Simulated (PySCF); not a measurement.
HLiO, charge +1, doublet, geometry from GFN2-xTB (such geometries of metal compounds can be far from the true shape) (a state made from the parent by changing its charge; the spin is typed, not shown lowest); PySCF with B3LYP/6-31G, IEF-PCM(dichloromethane).

The PySCF input:
```python
from pyscf import gto, scf, dft, solvent

mol = gto.M(
    atom='''
Li   -0.000000   -0.000000   -1.424971
O     0.000000    0.000000    0.366639
H     0.000000    0.000000    1.341799
''',
    basis='6-31g',
    charge=1,
    spin=1,
    verbose=3,
)

mf = dft.UKS(mol)
mf.xc = 'b3lyp'
mf = mf.PCM()
mf.with_solvent.method = 'IEF-PCM'
mf.with_solvent.eps = 8.93
mf.kernel()
mf.analyze()
```

It wrote (shortened):

```
WARN: PCM is an experimental feature. It is still in testing.
Features and APIs may be changed in the future.

converged SCF energy = -83.1412602930859  <S^2> = 0.75154663  2S+1 = 2.001546
**** MO energy ****
                             alpha | beta                alpha | beta
MO #1   energy= -19.2999783409223  | -19.2747154400868  occ= 1 | 1
MO #2   energy= -2.08873932664509  | -2.08886736833095  occ= 1 | 1
MO #3   energy= -1.10219604747836  | -1.03068606364381  occ= 1 | 1
MO #4   energy= -0.582832266721534 | -0.556174887765462 occ= 1 | 1
MO #5   energy= -0.497213629144813 | -0.396860678126442 occ= 1 | 1
MO #6   energy= -0.425843442968367 | -0.252334857912633 occ= 1 | 0
MO #7   energy= -0.0449980488385702 | -0.0426979775990013 occ= 0 | 0
MO #8   energy= 0.0112674879643944 | 0.0156228843766313 occ= 0 | 0
MO #9   energy= 0.0169699898148126 | 0.0172641365754049 occ= 0 | 0
MO #10  energy= 0.0187437180810659 | 0.0270708894618259 occ= 0 | 0
MO #11  energy= 0.105700874517713  | 0.110502983845888  occ= 0 | 0
MO #12  energy= 0.116822067871176  | 0.116679759321939  occ= 0 | 0
MO #13  energy= 0.117471126787096  | 0.120155199506579  occ= 0 | 0
MO #14  energy= 0.13753422408242   | 0.138259305634444  occ= 0 | 0

To work with the spin densities directly, `use mulliken_meta_spin()` only printing them here.

 ** Mulliken spin pop alpha/beta on meta-lowdin orthogonal AOs **
 ** Mulliken Spin Density (per atom)  **
spin density of  0 Li =     -0.00473
spin density of  1 O =      1.03043
spin density of  2 H =     -0.02570
 ** Mulliken pop alpha/beta on meta-lowdin orthogonal AOs **
 ** Mulliken atomic charges   ( Nelec_alpha | Nelec_beta ) **
charge of  0Li =      0.92738  (     1.03395      1.03867 )
charge of  1O =     -0.33553  (     4.68298      3.65255 )
charge of  2H =      0.40815  (     0.28308      0.30878 )

WARN: System has nonzero charge 1; the dipole moment is origin-dependent.
Location of origin: [0. 0. 0.]

Dipole moment(X, Y, Z, Debye):  0.00000,  0.00000, -3.76878
```
